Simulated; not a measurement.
Results of a calculation; reference values are marked as such.
All-electron atom: the radium ion Ra+ in [Hg] 6p5.75 7s1 7p0.25 (fractional occupations, a model configuration).

Level of theory: scalar-relativistic Kohn-Sham, BLYP, spin-polarised, spherical densities, finite nucleus; open shells are filled with parallel spins first (spin-orbit coupling, left out, can overturn this in heavy ions); Fermi nuclear charge, rms radius 5.7211 fm (a radial shooting solver on a logarithmic mesh with Libxc functionals).

Energy parts (eV):
total: -679298.89
kinetic: 784496.87
electron-nucleus: -1707102.98
Hartree: 255200.51
exchange-correlation: -11893.29

Orbitals (lengths in bohr, moments of r in powers of bohr; <r^-3> diverges for s and p1/2; r(max) is where P^2 peaks):
| orbital | occ. | eigenvalue (eV) | <r^-3> | r(max) | <r^2> | <r^4> |
|---|---|---|---|---|---|---|
| 1s up | 1 | -104136.1 | - | 0.008785 | 0.0002963 | 2.475e-07 |
| 1s down | 1 | -104136.1 | - | 0.008785 | 0.0002963 | 2.475e-07 |
| 2s up | 1 | -19146.10 | - | 0.05166 | 0.004453 | 0.00003461 |
| 2s down | 1 | -19146.09 | - | 0.05166 | 0.004453 | 0.00003461 |
| 2p up | 3 | -16143.00 | 39420 | 0.04364 | 0.003896 | 0.00003023 |
| 2p down | 3 | -16142.99 | 39420 | 0.04364 | 0.003896 | 0.00003023 |
| 3s up | 1 | -4754.515 | - | 0.1459 | 0.02853 | 0.001227 |
| 3s down | 1 | -4754.505 | - | 0.1459 | 0.02853 | 0.001227 |
| 3p up | 3 | -3910.399 | 9395 | 0.1476 | 0.03012 | 0.001420 |
| 3p down | 3 | -3910.389 | 9395 | 0.1476 | 0.03012 | 0.001420 |
| 3d up | 5 | -3125.144 | 1085 | 0.1204 | 0.02501 | 0.001092 |
| 3d down | 5 | -3125.134 | 1085 | 0.1204 | 0.02501 | 0.001092 |
| 4s up | 1 | -1171.308 | - | 0.3259 | 0.1334 | 0.02553 |
| 4s down | 1 | -1171.293 | - | 0.3259 | 0.1334 | 0.02553 |
| 4p up | 3 | -894.9764 | 2407 | 0.3463 | 0.1544 | 0.03486 |
| 4p down | 3 | -894.9596 | 2407 | 0.3463 | 0.1544 | 0.03486 |
| 4d up | 5 | -599.1415 | 250.5 | 0.3502 | 0.1700 | 0.04482 |
| 4d down | 5 | -599.1229 | 250.5 | 0.3502 | 0.1700 | 0.04482 |
| 4f up | 7 | -279.3702 | 54.33 | 0.3079 | 0.1772 | 0.05761 |
| 4f down | 7 | -279.3504 | 54.33 | 0.3079 | 0.1772 | 0.05760 |
| 5s up | 1 | -249.0525 | - | 0.6886 | 0.5983 | 0.5052 |
| 5s down | 1 | -249.0138 | - | 0.6886 | 0.5983 | 0.5050 |
| 5p up | 3 | -166.4559 | 527.5 | 0.7650 | 0.7652 | 0.8445 |
| 5p down | 3 | -166.4142 | 527.6 | 0.7650 | 0.7650 | 0.8439 |
| 5d up | 5 | -76.0328 | 42.34 | 0.8812 | 1.130 | 1.975 |
| 5d down | 5 | -75.9638 | 42.38 | 0.8811 | 1.128 | 1.969 |
| 6s up | 1 | -41.7080 | - | 1.515 | 3.111 | 14.02 |
| 6s down | 1 | -41.4973 | - | 1.514 | 3.104 | 13.94 |
| 6p up | 3 | -23.1481 | 76.58 | 1.825 | 4.850 | 35.57 |
| 6p down | 2.75 | -22.8840 | 77.07 | 1.823 | 4.817 | 34.95 |
| 6d up | 0 | -6.8815 | 2.703 | 2.813 | 14.03 | 331.5 |
| 6d down | 0 | -6.4185 | 2.817 | 2.776 | 13.71 | 319.9 |
| 7s up | 1 | -8.4246 | - | 3.777 | 19.62 | 556.1 |
| 7s down | 0 | -7.8653 | - | 3.747 | 19.56 | 558.2 |
| 7p up | 0.25 | -5.1428 | 9.987 | 4.896 | 33.27 | 1613 |

The highest occupied level is 7p up at -5.143 eV. The configuration is held as typed, so some empty levels lie below it. Spin moment in Bohr magnetons: 1.5. Summed over all electrons, <r^2> = 84.92 bohr^2, which gives a Langevin (diamagnetic) susceptibility term of -67.3 x 10^-6 cm^3/mol.

The calculation behind this needed 0.26 s on one thread (processor not recorded).
